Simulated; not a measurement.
The aim was a calculation of iodine (I₂), singlet, at a GFN2-xTB geometry (core potentials on I) with HF/def2-SVP.

The input:
Input:
```yaml
crystal:
  periodic: [false, false, false]
  atoms:
    - {symbol: I, position_ang: [-0.00000000, -0.00000000, -1.33192124]}
    - {symbol: I, position_ang: [0.00000000, 0.00000000, 1.33192124]}
basis:
  gaussian:
    orbitals: def2-SVP
hamiltonian:
  xc: hf
magnetization: {spin_polarized: true, initial_magnetization: 1}
```

It wrote (shortened):

```
Error: a molecule whose nuclei and cores have a total charge of 50 cannot have a net charge of 0 together with 1 unpaired electrons
```

What went wrong, and how is it mended?

initial_magnetization was given the multiplicity, not the unpaired electrons. The program stops before any SCF cycle: `Error: a molecule whose nuclei and cores have a total charge of 50 cannot have a net charge of 0 together with 1 unpaired electrons`. Mend: 0.
```diff
   xc: hf
-magnetization: {spin_polarized: true, initial_magnetization: 1}
```
The mended run converges to -593.31616 Eh.
